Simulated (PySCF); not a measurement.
## C7H4FOP: full NMR table

- Formula: C7H4FOP
- SMILES: O=C=Pc1cccc(F)c1
- InChI: InChI=1S/C7H4FOP/c8-6-2-1-3-7(4-6)10-5-9/h1-4H
- Point group of the computed structure: Cs
- Carbon signals: 7
- Proton signals: 4

Atoms are numbered as in `[O:1]=[C:2]=[P:3][c:4]1[cH:5][cH:6][cH:7][c:8]([F:9])[cH:10]1`. Each H is labelled by its parent atom.

Theoretical values (PySCF 2.14): PBE0/pcSseg-1 with gauge-including orbitals, GFN2-xTB geometry. One computed conformer, non-relativistic, isolated molecule.

Referencing at the same level of theory: 1H, 13C against TMS; CFCl3 for 19F; H3PO4 for 31P; H2O for 17O.

| carbon | δC, type | δH (multiplicity) | HMBC from (2–3 bonds) | span of the C tensor (ppm) |
| --- | --- | --- | --- | --- |
| C2 | 229.6, C | – | – | 232 |
| C4 | 133.3, C | – | H(C6), H(C5), H(C10) | 210 |
| C5 | 133.0, CH | 7.36 (m) | H(C6), H(C10), H(C7) | 208 |
| C6 | 136.4, CH | 7.49 (m) | H(C5), H(C7) | 229 |
| C7 | 120.0, CH | 7.13 (m) | H(C6), H(C5), H(C10) | 185 |
| C8 | 173.4, C | – | H(C6), H(C10), H(C7) | 158 |
| C10 | 125.9, CH | 7.26 (m) | H(C5), H(C7) | 194 |

Other nuclei:
```tsv
atoms	nucleus	environment	δ (ppm)	σ (ppm)
F9	19F	aryl fluorine	-112.8	283.8
P3	31P	phosphorus bonded to 2 C	-202.5	520.9
O1	17O	carbonyl oxygen	504.9	-168.8
```

1. δC 229.6: central carbon of a heterocumulene.
2. δC 173.4: aromatic carbon bearing fluorine; the electronegative substituent deshields the carbon that carries it.
3. δC 136.4, 133.0, 125.9, 120.0: aromatic CH.
4. δC 133.3: substituted aromatic carbon.
5. δH 7.49, 7.36, 7.26, 7.13: hydrogen on an aromatic CH; aromatic region.

Splittings by 19F and 31P in the carbon and heteronuclear signals aren't shown, as no couplings were computed. Shifts are as computed. Against solution values, carbons near 30 ppm lie about +3 ppm off and those near 130 ppm about +5 ppm. Of 1211 compounds with measured shifts, 218 miss one by over three times the rms of a fit or turn the order of signals round; such compounds aren't used in these exercises. Unscaled 19F shifts against computed CFCl3 carry errors that often reach 10 to 50 ppm. Unscaled 17O shifts of doubly bonded oxygen tend to come out too high, by tens of ppm or more. Experimental scales use liquid or dissolved standards, which lie at an offset from isolated H2O (liquid H2O: subtract about 36 ppm) and H3PO4. No couplings were computed; multiplicities are counted from neighbouring protons, with m where these are inequivalent, close in shift, in a saturated or five-membered ring or joined by F or P, and br s for small geminal =CH2 splittings.

Timing: the PBE0/pcSseg-1 NMR shielding run behind this (14 atoms in its input) took 62 s (wall time) on one thread of Arm Neoverse N1, with a peak memory of 0.85 GiB. The host was shared with other jobs.
